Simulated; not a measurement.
Two structures of C2H10BN, singlet, reached by relaxing down either side of one saddle point (PBE0-D4/def2-TZVP). Energies are electronic, without zero-point energy. Basis: def2-TZVPP and def2-QZVPP; cores frozen in the correlated methods. Extrapolation: Hartree–Fock as exp(−7.88 √X), correlation as X^−2.97. First:

```
14
angstrom
B 0.3812 1.0455 0.0074
C 0.6246 -0.3415 0.7834
C -0.6132 -1.2206 0.9431
H 1.3869 1.7089 -0.1654
H -0.5345 1.7085 0.4646
H 0.5783 0.1422 -2.0146
N -0.1249 0.6813 -1.5179
H 1.0100 -0.0935 1.7791
H 1.4279 -0.9292 0.3130
H -0.4231 -2.1220 1.5336
H -1.4221 -0.6694 1.4322
H -1.0047 -1.5727 -0.0214
H -0.9800 0.1339 -1.4922
H -0.3065 1.5285 -2.0450
```

Second:

B1  (0.028, 2.049, -0.502)
C2  (0.916, -1.144, 0.766)
C3  (-0.535, -1.583, 0.852)
H4  (1.165, 2.424, -0.522)
H5  (-0.630, 2.074, 0.497)
H6  (1.199, -0.904, -0.261)
N7  (-0.544, 1.577, -1.672)
H8  (1.098, -0.252, 1.371)
H9  (1.592, -1.926, 1.121)
H10  (-0.818, -1.827, 1.879)
H11  (-1.207, -0.795, 0.505)
H12  (-0.721, -2.470, 0.241)
H13  (-1.493, 1.247, -1.728)
H14  (-0.050, 1.529, -2.547)
(Å)

Q: Which bonds change from the first to the second?

A: C₂H₇B ([BH2][CH2][CH3]) + NH₃ → BNH₄ ([BH2][NH2]) + C₂H₆ (CC); bonds formed: C2–H6; dative contacts that become bonds: B1–N7; bonds broken: B1–C2, H6–N7.

Q: Give the saddle point's structure and its height above each. (Judge from chemistry; the value comes from the calculation.)

A: By the calculation: 1.893 eV above the first and 2.324 eV above the second (CCSD(T) at an estimated basis limit (MP2 extrapolated from triple and quadruple zeta, plus CCSD(T) − MP2 in triple zeta)).
B1  (0.211, 1.207, -0.109)
C2  (0.608, -0.441, 0.555)
C3  (-0.560, -1.346, 0.917)
H4  (1.232, 1.838, -0.051)
H5  (-0.715, 1.562, 0.570)
H6  (0.283, -0.045, -0.716)
N7  (-0.176, 0.850, -1.596)
H8  (1.026, 0.041, 1.441)
H9  (1.446, -1.013, 0.133)
H10  (-0.258, -2.159, 1.581)
H11  (-1.345, -0.775, 1.418)
H12  (-1.005, -1.804, 0.028)
H13  (-1.152, 0.858, -1.842)
H14  (0.405, 1.226, -2.328)
(Å)

T1 diagnostic: at most 0.011.

The step is the kind of exchange with an N–H group that builds nitride films in atomic layer and chemical vapour deposition.

Labels in which every atom is bracketed show which atoms are joined, not bond orders.

For scale, one of the runs: CCSD(T)/def2-TZVPP, 264 basis functions, launched by `dft run in.yaml --threads 4 --pin off --events-out ev --progress --plain --max-ram 9574MiB`. The run took 6.4 min on 4 CPU threads of an AMD EPYC (shared host), with 6.8 GiB of host memory at its peak.
